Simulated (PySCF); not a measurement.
SMILES C[SiH2]/C=C/[Si](C)(O)O (C4H12O2Si2) (GFN2-xTB optimised geometry):

```
20

Si    -2.606    -2.572    -3.111
C     -4.452    -2.849    -2.748
C     -1.804    -1.785    -1.601
C     -1.340    -0.538    -1.532
Si    -0.563     0.236     0.000
C      1.333     0.236     0.000
O     -0.940    -0.576     1.372
O     -1.197     1.748     0.000
H     -2.456    -1.696    -4.279
H     -1.968    -3.871    -3.382
H     -4.594    -3.496    -1.886
H     -4.958    -1.909    -2.539
H     -4.953    -3.312    -3.592
H     -1.726    -2.399    -0.709
H     -1.407     0.080    -2.417
H      1.726    -0.764    -0.144
H      1.724     0.607     0.943
H      1.723     0.863    -0.795
H     -1.850    -0.767     1.583
H     -0.899     2.399     0.629
```

Computed with PySCF 2.14.0 with PBE0/def2-SVP.

Task: What are the frontier orbital energies and the dipole moment?

Result: HOMO-2 -8.71 eV, HOMO-1 -7.78 eV, HOMO -7.70 eV, LUMO -0.51 eV, LUMO+1 1.44 eV; dipole moment 1.23 D.

On the same geometry PBE/def2-SVP in PySCF 2.14.0 gives HOMO-2 -6.91 eV, HOMO-1 -6.58 eV, HOMO -6.34 eV, LUMO -1.44 eV, LUMO+1 0.54 eV; dipole moment 1.33 D.

Meta-Löwdin charges at PBE0/def2-SVP: Si1 0.62, C2 -0.54, C3 -0.31, C4 -0.34, Si5 1.23, C6 -0.58, O7 -0.72, O8 -0.72, H9 -0.11, H10 -0.11, H11 0.11, H12 0.12, H13 0.12, H14 0.10, H15 0.11, H16 0.12, H17 0.12, H18 0.12, H19 0.33, H20 0.33.
